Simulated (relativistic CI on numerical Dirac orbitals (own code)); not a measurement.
Radial Dirac CI calculation of At5+.

Command:

```sh
python run_levels.py task.json out
```

Input:

```
atom At  Z=85  charge=5  electrons=80
nucleus A=210  rms_radius_fm=5.5391
hamiltonian dirac-coulomb  breit=on  qed=on  c_scale=2
orbitals kli  potential=per-configuration
slater_scale 1
correlation none
mixing on
grid step=0.0125 r_max=43.2
scf mixing=0.4 start=green max_iterations=150 tolerance=2e-08 node_fill=0.05
configurations
  [Xe] 4f14 5d10 6s2
end
```

Output:

```
SCF 1: [Xe] 4f14 5d10 6s2
 iter      energy (Ha)   residual   last orbital (Ha)
    1    -21543.620337   4.03e+00     -4.29806
    2    -21604.079695   1.35e+00     -3.05148
    3    -21610.385768   2.18e-01     -2.51222
    4    -21610.618276   1.32e-01     -2.50102
    5    -21610.651799   5.39e-03     -2.43228
    6    -21610.653188   1.69e-03     -2.43240
    7    -21610.653789   2.56e-03     -2.43199
    8    -21610.653503   1.46e-04     -2.43111
    9    -21610.653518   5.43e-05     -2.43107
   10    -21610.653526   4.95e-06     -2.43108
   11    -21610.653525   2.45e-08     -2.43108
   12    -21610.653525   9.40e-09     -2.43108
orbital energies (Ha): 4f5/2 -10.0143  4f7/2 -9.9517  5s -7.7836  5p1/2 -6.2918  5p3/2 -6.0781  5d3/2 -3.6611  5d5/2 -3.6246  6s -2.4311
configuration averages (Ha): Dirac-Coulomb, Breit, QED
  6s2                         -21610.653525    6.425601   10.507288
levels: no., configuration, term, J, E (cm-1), weight
   1 6s2                    1S   0                0.0  1.00
lowest total energy -21593.720636 Ha
end: converged
```

Against the reference input this run has: speed of light × 2. The reference run ends at -22856.930554 Ha with Breit and QED terms. With a changed speed of light or nuclear radius the levels are not those of the real ion, and the QED model is not rescaled.

Run time about 0.11 s of CPU on one thread of Neoverse-V2 (shared host).
